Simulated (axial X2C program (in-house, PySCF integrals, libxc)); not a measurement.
Potential curves of BeRf, two-component

All values were computed with an axial X2C code built on PySCF integrals. Two-component (2c) means X2C with spin–orbit coupling and atomic mean-field two-electron Coulomb and Gaunt terms. Basis: Rf dyall-cv3z [15s16p12d9f4g], Be dyall-cv3z [8s8p3d1f] (cores contracted in-house); Gaussian nuclei, density fitting, unrestricted open shells. Masses: Rf 267 u (mass number), Be 9.012 u.

State: Ω = 1 (⟨Sz⟩ = 0.77, ⟨Lz⟩ = 0.23 at PBE0). Energies in eV from the fragments at the same level (Rf + Be). Fits are polynomials in 1 − R0/R over 0.85 to 1.23 times the lowest point R0.

```csv
R (Å),PBE0
2.3613,-0.7975
2.4366,-0.8441
2.5120,-0.8564
2.5999,-0.8392
2.6878,-0.7993
2.8009,-0.7281
```

Occupations by symmetry block were frozen at the best pattern of an incomplete PBE0 search. Dissociation energies refer to the lowest single-determinant-based atoms at the same level and basis. Density functionals use the spin component along the axis (collinear). PBE0 can misorder states that lie within some tenths of an eV, so this need not be the ground state of the molecule. The nearest other spin-free determinant of the search, M_S = 1, Λ = 1, lies 0.48 eV up at the distance of the search. The functionals have no current-density term, which raises determinants with orbital currents, atoms included. With several unpaired electrons one determinant need not be a pure state. Open-shell Ω = 0 determinants with evenly filled partner blocks cannot be reached by this program, so the Ω shown need not be the lowest component. This is the Ω = 1 component of a π² triplet; the 0⁺ component is not one determinant and can lie lowest. The determinant is spin-polarised beyond a pure state at some levels (its spin-free form has ⟨S²⟩ too high), which makes Re and μ there less reliable. Under one Hamiltonian the search converged a single determinant, so lower ones may well exist.

Q: Fit the PBE0 curve near its minimum: give the equilibrium distance, the harmonic wavenumber and the well depth.

A: At PBE0, 2c: Re = 2.507 Å, ωe ≈ 376 cm⁻¹, De = 0.86 eV to Rf + Be; Be follows as 0.308 cm⁻¹.

The run behind this (2 atoms in its input) took 12 s of wall time on one thread of Intel Xeon 6975P-C (Granite Rapids). The host was shared with other jobs, which can slow a run.
